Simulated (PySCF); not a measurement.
Isomers C7H8NP:

A. SMILES C1=CN(P(C#C)C)C=C1
B. `C#CCn1cpcc1C`
C. `N=P12C=CC(C=C1)C=C2`
D. `C#Cc1cn(CC)cp1`

Spectrum 1. $^{1}$H NMR (300 MHz, computed): δ 7.85 (m, 1H), 7.08 (m, 1H), 4.76 (d, 2H), 2.67 (s, 3H), 1.86 (t, 1H). $^{13}$C{$^{1}$H} NMR (computed): δ 160.0 (CH), 140.8 (C), 135.3 (CH), 83.7 (C), 81.6 (CH), 42.5 (CH2), 17.3 (CH3).

Spectrum 2. $^{1}$H NMR (300 MHz, computed): δ 7.84 (m, 1H), 7.59 (m, 1H), 4.04 (q, 2H), 3.03 (s, 1H), 1.43 (t, 3H). $^{13}$C{$^{1}$H} NMR (computed): δ 158.7 (CH), 140.0 (CH), 133.9 (C), 89.7 (CH), 84.3 (C), 50.7 (CH2), 21.5 (CH3).

Spectrum 3. $^{1}$H NMR (300 MHz, computed): δ 7.05 (m, 2H), 6.54 (m, 2H), 2.88 (m, 1H), 1.70 (m, 3H). $^{13}$C{$^{1}$H} NMR (computed): δ 127.6 (CH), 117.6 (CH), 105.4 (CH), 88.9 (C), 25.6 (CH3).

Spectrum 4. $^{1}$H NMR (300 MHz, computed): δ 7.57 (m, 3H), 7.05 (m, 3H), 4.59 (m, 1H), -0.01 (br s, 1H). $^{13}$C{$^{1}$H} NMR (computed): δ 158.5 (CH), 147.8 (CH), 51.8 (CH).

PySCF calculation with structure optimised with GFN2-xTB and NMR shieldings at PBE0/pcSseg-1/GIAO; equivalent nuclei averaged, in vacuum, a single conformation, non-relativistic.

δ = σ(ref) − σ, references computed at the same level: TMS for $^{1}$H (σref 31.72), $^{13}$C (σref 186.93). Splittings of carbon signals by F and P are missing where no couplings were computed. Where no couplings were computed, multiplicities follow the n + 1 count of equivalent neighbours, and m marks all less simple cases (inequivalent or close neighbours, rings, F or P nearby). Shifts are as computed. Against solution values, carbons near 30 ppm lie about +3 ppm off and those near 130 ppm about +5 ppm. Of 1211 compounds with measured shifts, 218 miss one by over three times the rms of a fit or turn the order of signals round; such compounds aren't used in these exercises. OH and NH positions are gas-phase values without hydrogen bonding to other molecules.

Q: Match each spectrum to its structure.

A: 1–B, 2–D, 3–A, 4–C.

- Spectrum 1 (B): 7 $^{13}$C signals; δC 160.0 is an aromatic CH next to a ring nitrogen; δC 135.3 is an aromatic CH.
- Spectrum 2 (D): 7 $^{13}$C signals; δC 158.7 is an aromatic CH next to a ring nitrogen; δC 89.7 is a terminal alkyne carbon.
- Spectrum 3 (A): 5 $^{13}$C signals; δC 88.9 is an alkyne carbon; δH 7.05 is the hydrogen on an aromatic CH next to a ring nitrogen.
- Spectrum 4 (C): 3 $^{13}$C signals; δC 158.5 is an alkene CH; δC 147.8 is an alkene CH.

Cost: 4 timed runs behind this (PBE0/pcSseg-1 NMR shielding; inputs of 17 atoms) needed 32 s to 1.7 min of wall time each, on one thread of Arm Neoverse V1 or Arm Neoverse V2 (where recorded). Some hosts were shared with other jobs, which can slow a run.
